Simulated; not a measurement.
The numbers below are computed, except where a source is named.
All-electron atom: Tc24+ in [Ar] 3d1.

Level of theory: scalar-relativistic Kohn-Sham, Wu-Cohen GGA, spin-unpolarised, spherical densities, finite nucleus; Fermi nuclear charge, rms radius 4.4112 fm (a radial shooting solver on a logarithmic mesh with Libxc functionals).

Energy parts (hartree):
| part | energy |
|---|---|
| total | -3924.94119 |
| kinetic | 4065.06132 |
| electron-nucleus | -8712.97980 |
| Hartree | 816.75412 |
| exchange-correlation | -93.77683 |

Orbitals (lengths in bohr, moments of r in powers of bohr; <r^-3> diverges for s and p1/2):
orbital  occ.  eigenvalue (hartree)  <r^-3>
1s          2             -804.4671       -
2s          2             -146.6316       -
2p          6             -135.3815    2800
3s          2             -50.33018       -
3p          6             -46.67898   612.4
3d          1             -41.51723   89.22

The highest occupied level is 3d at -1129.7 eV. Summed over all electrons, <r^2> = 1.578 bohr^2, which gives a Langevin (diamagnetic) susceptibility term of -1.25 x 10^-6 cm^3/mol. For comparison, the ionisation energy in NIST's Atomic Spectra Database is 1166 eV (theoretical). In exact Kohn-Sham theory the highest level is minus the ionisation energy, but local and semilocal functionals leave it too shallow, through self-interaction and a potential that decays too fast; potentials with the right tail come closer. The density falls to 0.001 e/bohr^3 at r = 1.07 bohr.

Beside tabulated values, note that spin-unpolarised runs miss the spin-polarisation part of the exchange energy of open shells.

Timing: the run behind this took 0.07 s of wall time on one thread (processor not recorded).
